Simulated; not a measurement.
Geometry optimisation, DFT PBE, scalar-relativistic, plane waves, PAW.

input.yaml

```yaml
crystal:
  lattice:
    - [11.518769, 0.0, 0.0]
    - [3.83959, 6.650365, 0.0]
    - [0.0, 0.0, 19.868765]
  atoms:
    - { symbol: H, position: [0.11111112, 0.16666666, 0.05033025] }
    - { symbol: H, position: [0.44444446, 0.16666666, 0.05033025] }
    - { symbol: H, position: [0.77777781, 0.16666666, 0.05033025] }
    - { symbol: H, position: [0.11111112, 0.66666663, 0.05033025] }
    - { symbol: H, position: [0.44444446, 0.66666663, 0.05033025] }
    - { symbol: H, position: [0.77777781, 0.66666663, 0.05033025] }
    - { symbol: Si, position: [0.11111112, 0.16666666, 0.12582564] }
    - { symbol: Si, position: [0.44444446, 0.16666666, 0.12582564] }
    - { symbol: Si, position: [0.77777781, 0.16666666, 0.12582564] }
    - { symbol: Si, position: [0.11111112, 0.66666663, 0.12582564] }
    - { symbol: Si, position: [0.44444446, 0.66666663, 0.12582564] }
    - { symbol: Si, position: [0.77777781, 0.66666663, 0.12582564] }
    - { symbol: Si, position: [-0.11111111, 0.33333332, 0.16527212] }
    - { symbol: Si, position: [0.22222223, 0.33333332, 0.16527212] }
    - { symbol: Si, position: [0.55555558, 0.33333332, 0.16527212] }
    - { symbol: Si, position: [-0.11111111, 0.83333329, 0.16527212] }
    - { symbol: Si, position: [0.22222223, 0.83333329, 0.16527212] }
    - { symbol: Si, position: [0.55555558, 0.83333329, 0.16527212] }
    - { symbol: Si, position: [-0.11111111, 0.33333332, 0.28361159] }
    - { symbol: Si, position: [0.22222223, 0.33333332, 0.28361159] }
    - { symbol: Si, position: [0.55555558, 0.33333332, 0.28361159] }
    - { symbol: Si, position: [-0.11111111, 0.83333329, 0.28361159] }
    - { symbol: Si, position: [0.22222223, 0.83333329, 0.28361159] }
    - { symbol: Si, position: [0.55555558, 0.83333329, 0.28361159] }
    - { symbol: Si, position: [0.0, 0.0, 0.32305807] }
    - { symbol: Si, position: [0.33333335, 0.0, 0.32305807] }
    - { symbol: Si, position: [0.66666669, 0.0, 0.32305807] }
    - { symbol: Si, position: [0.0, 0.49999997, 0.32305807] }
    - { symbol: Si, position: [0.33333335, 0.49999997, 0.32305807] }
    - { symbol: Si, position: [0.66666669, 0.49999997, 0.32305807] }
    - { symbol: H, position: [0.33333335, 0.0, 0.39603694] }
    - { symbol: H, position: [0.66666669, 0.0, 0.39603694] }
    - { symbol: H, position: [0.0, 0.49999997, 0.39603694] }
    - { symbol: H, position: [0.33333335, 0.49999997, 0.39603694] }
    - { symbol: H, position: [0.66666669, 0.49999997, 0.39603694] }
    - { symbol: Cl, position: [0.55382676, 1.33931168, 0.39251383] }
basis:
  ecutwfc: 420.0
kpoints:
  mp_grid: { grid: [2, 2, 1] }
hamiltonian:
  xc: pbe
  pseudopotentials: { kind: paw, paw: { folder: soft_1 } }
scf:
  occupations: { method: gaussian, width: 0.02 }
  lower_state_search: "off"
relax:
  f_tol: 0.03
  max_steps: 60
  adjacent_minimum: "off"
  constraints: [{ sites: [0, 1, 2, 3, 4, 5, 6, 7, 8, 9, 10, 11] }]
```

Run as:

```bash
$ dft run input.yaml --threads 2 --pin off --max-ram 5120MiB --backend cpu --events-out ev --progress --plain --runs-dir out
```

Task: Where does it end, and by what steps?

Result: It converged. Limits of this set-up: thin slab, slab without dipole correction, open-shell adsorbate without spin, a typed lattice constant that wasn't relaxed here. After 13 steps the energy has fallen by 2.474 eV; Cl36 moved furthest, 0.87 Å.

| step | energy less start (eV) | largest force component (eV/Å) | accepted |
| --- | --- | --- | --- |
| 0 | 0.0000 | 4.620 | yes |
| 1 | -1.1521 | 2.771 | yes |
| 2 | -1.7212 | 1.531 | yes |
| 3 | -2.0650 | 0.739 | yes |
| 4 | -2.3417 | 0.510 | yes |
| 5 | -2.4414 | 0.246 | yes |
| 6 | -2.4608 | 0.117 | yes |
| 7 | -2.4624 | 0.280 | yes |
| 8 | -2.4693 | 0.046 | yes |
| 9 | -2.4708 | 0.056 | yes |
| 10 | -2.4727 | 0.045 | yes |
| 11 | -2.4733 | 0.032 | yes |
| 12 | -2.4735 | 0.034 | yes |
| 13 | -2.4737 | 0.006 | yes |

```xyz
36
Lattice="11.5188 0.0000 0.0000 3.8396 6.6504 0.0000 0.0000 0.0000 19.8688" Properties=species:S:1:pos:R:3
H 1.920 1.108 1.000
H 5.759 1.108 1.000
H 9.599 1.108 1.000
H 3.840 4.434 1.000
H 7.679 4.434 1.000
H 11.519 4.434 1.000
Si 1.920 1.108 2.500
Si 5.759 1.108 2.500
Si 9.599 1.108 2.500
Si 3.840 4.434 2.500
Si 7.679 4.434 2.500
Si 11.519 4.434 2.500
Si 0.002 2.207 3.236
Si 3.843 2.210 3.248
Si 7.671 2.221 3.444
Si 1.928 5.544 3.229
Si 5.757 5.548 3.240
Si 9.590 5.549 3.247
Si -0.010 2.316 5.610
Si 3.866 2.209 5.587
Si 7.677 2.223 6.016
Si 1.863 5.516 5.595
Si 5.835 5.507 5.609
Si 9.626 5.534 5.585
Si 0.016 0.020 5.862
Si 3.887 0.011 6.388
Si 7.665 -0.055 6.503
Si 1.974 3.303 6.380
Si 5.684 3.349 6.513
Si 9.629 3.386 6.512
H 3.849 -0.003 7.887
H 7.711 -0.490 7.929
H 1.932 3.332 7.879
H 5.332 3.584 7.943
H 10.017 3.559 7.943
Cl 11.496 8.860 8.669
```

Whether the end is a true minimum wasn't checked by a vibrational analysis.

Time of the run: 3.5 min on 2 threads of Arm Neoverse V1, on a shared host, peak memory 2.1 GiB.
